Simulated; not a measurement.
Reactions of CH5F2NOSi, SMILES `NC(F)O[SiH2]F`.

Isolated molecules relaxed with PBE0-D4/def2-TZVP; ΔE leaves out vibrations. CBS: MP2 limit from def2 TZ/QZ plus the TZ coupled-cluster correction, frozen cores. This one scheme is used for every species, atoms too. DFT in def2-TZVPP. Open shells (•) are unrestricted, without spin–orbit coupling. Spin–orbit coupling would lower the free atoms: a little for C, F, O, Si. Each species was taken in one conformer, which may not be the lowest.

| reaction | CCSD(T)/CBS(def2) (kJ/mol) |
| --- | --- |
| `NC(F)O[SiH2]F` + H₂O → `OC(F)O[SiH2]F` + NH₃ | ? |
| `NC(F)O[SiH2]F` → C• + 2 F• + 5 H• + N• + O• + Si• | 4198 |
| `NC(F)O[SiH2]F` + H₂ → `NCF` + `O[SiH2]F` | -64 |
| `NC(F)O[SiH2]F` + `CBF` → `CB(F)C(N)F` + `O[SiH2]F` | -31 |
| `NC(F)O[SiH2]F` + H₂ → `NC(F)O[SiH3]` + H–F | ? |
| `NC(F)O[SiH2]F` + H₂ → `FCO[SiH2]F` + NH₃ | -40 |

Question: Fill in the missing values. (Estimate.)

Answer: Computed: `NC(F)O[SiH2]F` + H₂O → `OC(F)O[SiH2]F` + NH₃: +2.5 kJ/mol; `NC(F)O[SiH2]F` + H₂ → `NC(F)O[SiH3]` + H–F: +130.4 kJ/mol.

Largest T1 diagnostic: 0.012, for `OC(F)O[SiH2]F`.

Wall times of runs on species here (2 to 12 atoms): PBE0-D4/def2-TZVPP single point (12 runs), 0.05 to 3.4 s each; PBE0-D4/def2-TZVP vibrational analysis (9 runs), 0.15 s to 1.9 min each. They ran on 2 to 4 threads of various AMD EPYC, Arm Neoverse and Intel Xeon processors (where recorded). Some hosts were shared, so the times are rough. The program was a development build.
